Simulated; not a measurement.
Reactions of H8N2OSSi2, SMILES `N[SiH2]S[SiH](N)O`.

Program: an electronic-structure code. Geometries: PBE0-D4/def2-TZVP. ΔE: electronic, gas phase. CCSD(T)/CBS is the MP2 limit (def2-TZVPP, def2-QZVPP) plus CCSD(T) − MP2 in def2-TZVPP, frozen cores. This one scheme is used for every species. Each species was taken in one conformer, which may not be the lowest.

(1) Order these by ΔE at CCSD(T)/CBS, lowest first. (An estimate is asked.)
A. `N[SiH2]S[SiH](N)O` + `N[SiH](O)O` → `N[Si@H](O)O[Si@@H](N)O` + `N[SiH2]S`
B. `N[SiH2]S[SiH](N)O` + `N[SiH2]N` → `N[SiH2]N[SiH](N)O` + `N[SiH2]S`
C. `N[SiH2]S[SiH](N)O` + `OBF` → `N[SiH2]OBF` + `N[SiH](O)S`
D. `N[SiH2]S[SiH](N)O` + `[AlH2][SH]` → `N[SiH2][S][AlH2]` + `N[SiH](O)S`
E. `N[SiH2]S[SiH](N)O` + `C=NCF` → `C=NC(F)[SiH2]N` + `N[SiH](O)S`

Largest T1 diagnostic: 0.013, for `OBF`.

Results:

(1) A (-49.2 kJ/mol), C (-18.7 kJ/mol), B (+0.5 kJ/mol), D (+14.4 kJ/mol), E (+100.1 kJ/mol).

Wall-clock times of runs on species here: PBE0-D4/def2-TZVP vibrational analysis (8 runs), 32 s to 3.6 min each. They ran on 2 threads of various AMD EPYC and Arm Neoverse processors (where recorded). Some shared hosts; development build.
